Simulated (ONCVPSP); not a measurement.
**americium: ONCV pseudisation with Wu-Cohen, fully relativistic reference atom.**

ONCVPSP 4.0.1 input, shortened (lines: element, Z, core and valence counts, functional; n l f; lmax; l rc ep ncon nbas qcut; lloc lpopt rc5 dvloc0; l nproj debl; icmod fcfact rcfact), Wu-Cohen, fully relativistic:

```
  Am 95.00   14    3  -118130      upf
    1    0    2.00
    2    0    2.00
    2    1    6.00
    3    0    2.00
    3    1    6.00
    3    2   10.00
    4    0    2.00
    4    1    6.00
    4    2   10.00
    4    3   14.00
    5    0    2.00
    5    1    6.00
    5    2   10.00
    5    3    6.00
    6    0    2.00
    6    1    6.00
    6    2    1.00
    2
    0    1.95    0.00    4    8    5.30
    1    2.50    0.00    4    7    6.10
    2    4.00    0.00    3    8    4.20
    4    5    1.50    0.00
    0    2    1.70
    1    3    2.20
    2    3    0.25
    0    0.00    0.00
```

Open shells are filled in proportion to 2j + 1.

In the s channel the program set the typed energies aside and used -2.479, 0.250 Ha. In the d channel the program set the typed energies aside and used -0.519, 0.250, 0.500 Ha (j = l + 1/2; the other j can differ).

What the tests gave:

| Property | Result |
| --- | --- |
| Cutoffs needed | 12 Ha and 18 Ha (the cutoffs (Ha) at which the residual kinetic energy of the hardest occupied pseudo-wave falls to 1 and 0.1 mHa per electron) |
| Ghost test | no bound ghost flagged; GHOST(+) flagged for s at 8.0 eV, d3/2 at 25.6 eV, p3/2 at 185.9 eV, p1/2 at 222.5 eV, d5/2 at 237.7 eV |
| Largest excitation error | +77 meV (all-electron minus pseudo) for 6s2 6p6 6d1 7s2, out of 4 test configurations |

Generation and tests took about 15 s on one core of a shared server CPU.
